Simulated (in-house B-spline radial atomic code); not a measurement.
Atomic self-consistent-field run: Lr III (Lr2+). Method: scalar-relativistic (X2C) LDA VWN5, spin-polarised, spherical fractional occupations, Fermi nucleus of rms radius 5.94651 fm. Calculated with a B-spline radial code for spherical atoms.

Command:
```bash
python run_scf.py task.json out
```
Settings (nuclear radius in fm, mass in u):
```
Z                103
configuration    [Rn] 5f14 7s1
hamiltonian      x2c
method           lda,vwn
spin_polarised   True
nucleus          fermi
rms_radius       5.94651
atomic_mass      266.11987
speed_of_light   137.035999084
```

Output (hartree, bohr):
```
 radial grid: 80 intervals, B-splines of order 8, outer radius 60 bohr

 iter        energy (Eh)    residual
    1      -37529.935948    2.37e+00
    2      -37532.443531    3.03e-01
    3      -37533.484838    8.15e-02
    4      -37533.649028    4.09e-02
    5      -37533.582432    5.24e-02
    6      -37533.663694    2.16e-02
    7      -37533.680063    2.40e-03
    8      -37533.680267    9.27e-05
    9      -37533.680267    3.44e-06
   10      -37533.680267    1.98e-07

 total energy                    -37533.68027
 kinetic                           49440.5688
 electron-nucleus                -100161.1129
 Hartree                           13770.9549
 exchange-correlation               -584.0910

 orbital      occ     eigenvalue          <r>       <r^2>       <1/r>       r_max
 1s up      1.000     -5615.2843    0.0104238 0.000161262      183.88    0.005366
 1s down    1.000     -5615.2834    0.0104238 0.000161262      183.88    0.005366
 2s up      1.000     -1098.4377    0.0467757  0.00267243     44.9748     0.03993
 2s down    1.000     -1098.4373    0.0467758  0.00267243     44.9747     0.03993
 2p up      3.000      -881.7230    0.0452872  0.00253939     29.0138     0.03458
 2p down    3.000      -881.7227    0.0452872  0.00253939     29.0138     0.03458
 3s up      1.000      -287.4428     0.123383   0.0176057     15.4598       0.115
 3s down    1.000      -287.4427     0.123383   0.0176057     15.4598       0.115
 3p up      3.000      -228.5375     0.129613   0.0196329     11.3192      0.1198
 3p down    3.000      -228.5374     0.129613   0.0196329     11.3192      0.1198
 3d up      5.000      -181.5758     0.120032   0.0168387     9.97802     0.09901
 3d down    5.000      -181.5757     0.120032   0.0168387     9.97802     0.09901
 4s up      1.000       -78.2449     0.265837   0.0799971     6.44559      0.2552
 4s down    1.000       -78.2446     0.265837   0.0799969      6.4456      0.2552
 4p up      3.000       -58.9698     0.289876   0.0956079      5.0334      0.2766
 4p down    3.000       -58.9695     0.289875   0.0956075     5.03341      0.2766
 4d up      5.000       -41.3309     0.301438    0.104525     4.42033      0.2808
 4d down    5.000       -41.3306     0.301438    0.104525     4.42034      0.2808
 5s up      1.000       -18.7769     0.535827    0.321422     2.88718      0.5155
 5s down    1.000       -18.7766     0.535824    0.321418     2.88718      0.5155
 5p up      3.000       -12.4671      0.60696     0.41402     2.31093      0.5764
 5p down    3.000       -12.4667     0.606948    0.414002     2.31097      0.5764
 4f up      7.000       -24.5139     0.290123    0.097528     4.05589      0.2385
 4f down    7.000       -24.5136     0.290123   0.0975274      4.0559      0.2385
 5d up      5.000        -6.3843     0.703004    0.561664     1.90996      0.6443
 5d down    5.000        -6.3837      0.70297    0.561606     1.91005      0.6443
 6s up      1.000        -3.1932      1.17585      1.5461     1.17591       1.074
 6s down    1.000        -3.1910      1.17493      1.5432     1.17667       1.074
 6p up      3.000        -1.7307      1.48938      2.5003    0.874512       1.307
 6p down    3.000        -1.7243      1.48314     2.47691    0.877858       1.306
 5f up      7.000        -1.0395     0.990861     1.19536     1.34632      0.7647
 5f down    7.000        -1.0373     0.987725     1.18501     1.34871      0.7645
 7s up      1.000        -0.6937      2.96989     9.81544    0.426685       2.669

 Slater integrals (Eh)
   F0(5f up,5f up)               0.921153
   F2(5f up,5f up)               0.454843
   F4(5f up,5f up)               0.297051
   F6(5f up,5f up)               0.218264
   F0(5f up,5f down)             0.922299
   F2(5f up,5f down)             0.455637
   F4(5f up,5f down)             0.297625
   F6(5f up,5f down)             0.218703
   F0(5f up,7s up)               0.382517
   G3(5f up,7s up)               0.020946
   F0(5f down,5f down)           0.923448
   F2(5f down,5f down)           0.456435
   F4(5f down,5f down)           0.298202
   F6(5f down,5f down)           0.219144
   F0(5f down,7s up)             0.382624
   F0(7s up,7s up)               0.303138
```


One-electron X2C: radii and densities carry no picture-change correction, so inner-shell <1/r> comes out high (for 1s by about 2 % at Z = 33, 5 % at 54, 10 % at 75, 30 % at 118) and <r> low.

A run of the calculation behind this took 0.25 s on one thread (processor not recorded).
